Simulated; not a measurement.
`C[SiH2]C(F)BF` + H–F → `FBF` + `C[SiH2]CF`  (ligand exchange at a B–C bond)

Computed with an electronic-structure code on PBE0-D4/def2-TZVP structures; ΔE is electronic, products minus reactants. CBS: MP2 limit from def2 TZ/QZ plus the TZ coupled-cluster correction, frozen cores. This one scheme is used for every species. DFT in def2-TZVPP. B3LYP here is the variant with VWN-RPA as its local correlation; programs differ in this. Each species was taken in one conformer, which may not be the lowest.

```
        species  B3LYP energy (Eh)
`C[SiH2]C(F)BF`         -594.67514
            H–F         -100.49272
          `FBF`         -225.35702
    `C[SiH2]CF`         -469.87219
```

(1) Work out ΔE.

Largest T1 diagnostic among the species: 0.013.

Answers

(1) ΔE = (-225.35702) + (-469.87219) − (-594.67514) − (-100.49272) = -0.06135 Eh = -161.1 kJ/mol. CCSD(T)/CBS gives -146.9 kJ/mol.

The D4 term adds +8.3 kJ/mol with B3LYP and +4.7 kJ/mol with PBE0; it sums over pairs of atoms, weighted by their polarisabilities, and B3LYP, whose exchange is more repulsive, gets the larger term. In def2-TZVPP, CCSD(T) changes the Hartree–Fock value by +24.0 kJ/mol (the triples alone add +2.8 kJ/mol) and MP2 changes it by +24.5 kJ/mol.

Wall-clock times of runs on species here: PBE0-D4/def2-TZVP relaxation (4 runs), 0.76 to 38 s each. They ran on 2 threads of AMD EPYC 7R13 or Arm Neoverse V1 (where recorded), plus one NVIDIA H100 GPU for one of the runs. Some shared hosts and GPUs; development build.
